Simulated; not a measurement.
Basis-set extrapolation for CH₆NPSi (`PN1C[SiH2]1`) (PBE0-D4/def2-TZVP geometry, frozen core). Multiplicity 1, RHF reference.

```tsv
	def2-TZVPP	def2-QZVPP
HF	-725.499574	-725.523707
MP2 correlation	-0.650514	-0.696644
CCSD(T) correlation	-0.726735	not run
```

Energies in hartree. Use E(X) = E(∞) + A·exp(−7.88·√X) for Hartree–Fock and E(X) = E(∞) + B·X^(−2.97) for correlation, with X = 3 and 4, and add CCSD(T) minus MP2 of the smaller set to the MP2 limit.

Problem. What is the CCSD(T) energy at the basis-set limit?

Solution. HF limit: -725.523707 + (-0.024133) × 0.13774 = -725.52703. MP2 limit: -0.696644 + (-0.046130) × 0.74074 = -0.73081. Higher-order term: -0.726735 − (-0.650514) = -0.07622. Total: -726.33406 hartree, 282.9 kJ/mol below CCSD(T)/def2-TZVPP.

Wall-clock time of a run on this molecule: PBE0-D4/def2-TZVP vibrational analysis, 3.1 min. It ran on 2 threads of Arm Neoverse V1. Shared host; development build.
